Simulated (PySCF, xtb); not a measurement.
B(H)2(F)(AsH3) (AsBFH5), SMILES BF.[AsH3] (of its parts, which are bonded in the computed structure), neutral, multiplicity 1.

GFN2-xTB (xtb) at its own geometry gives an orbital gap of 4.93 eV and a dipole moment of 1.40 D.

The structure is a stationary point at B3LYP-D3(BJ)/def2-SVP.

Problem. What does HF/def2-TZVPD (PySCF) give? (The exact figures need the calculation; the answer reports its results.)

Solution. gap 12.27 eV (levels -10.80 and 1.47 eV), dipole 2.65 D.
